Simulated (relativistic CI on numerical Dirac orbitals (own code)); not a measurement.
Db⁴³⁺: q coefficients and field-shift factors

These numbers are calculated, not measured: Dirac-Coulomb-Breit CI, KLI orbitals optimised for each configuration, derivatives by finite differences, unscaled Slater integrals, QED left out (own radial code, finite nucleus).

Configurations in the expansion (outside the closed core [Kr] 4d10): 4f¹⁴5s², 4f¹⁴5s5p, 4f¹⁴5p², 4f¹⁴5s5d, 4f¹⁴5s5f, 4f¹⁴5d², 4f¹²5s²5p², 4f¹⁴5p5d. Levels of other configurations are missing.

With x = (α/α₀)² − 1 an excitation energy changes as ω = ω₀ + qx; K = 2q/ω₀ is the relative enhancement. Terms are leading LS components, so labels can repeat. The field-shift factor is F = δν/δ⟨r²⟩ for the transition from the lowest level.

Lowest level 4f¹⁴5s² ¹S0.

| Level | ω₀ (cm⁻¹) | q (cm⁻¹) | K | F (GHz/fm²) |
| --- | --- | --- | --- | --- |
| 4f¹⁴5s5p ³P°0 | 710575 | 207900 | 0.585 | -12900 |
| 4f¹⁴5s5p ³P°1 | 766667 | 227000 | 0.592 | -13000 |
| 4f¹⁴5p² ³P0 | 1603308 | 457900 | 0.571 | -26000 |
| 4f¹⁴5s5p ³P°2 | 2155246 | 2.522e+06 | 2.34 | -15800 |
| 4f¹⁴5s5p ¹P°1 | 2260816 | 2.495e+06 | 2.21 | -15600 |
| 4f¹⁴5p² ³P1 | 2994296 | 2.74e+06 | 1.83 | -28700 |
| 4f¹⁴5p² ¹D2 | 3005746 | 2.736e+06 | 1.82 | -28300 |
| 4f¹⁴5s5d ³D1 | 3392632 | 2.591e+06 | 1.53 | -15600 |
| 4f¹⁴5s5d ³D2 | 3421585 | 2.596e+06 | 1.52 | -15800 |
| 4f¹⁴5s5d ³D3 | 3648542 | 2.868e+06 | 1.57 | -15600 |
| 4f¹⁴5s5d ¹D2 | 3700188 | 2.863e+06 | 1.55 | -15800 |
| 4f¹⁴5p5d ³F°2 | 4144830 | 2.827e+06 | 1.36 | -28700 |
| 4f¹⁴5p5d ³D°1 | 4254825 | 2.808e+06 | 1.32 | -28700 |

At this charge energies of transitions that change n are usually good to better than 1 %, and those within a shell (Δn = 0) to a few per cent.
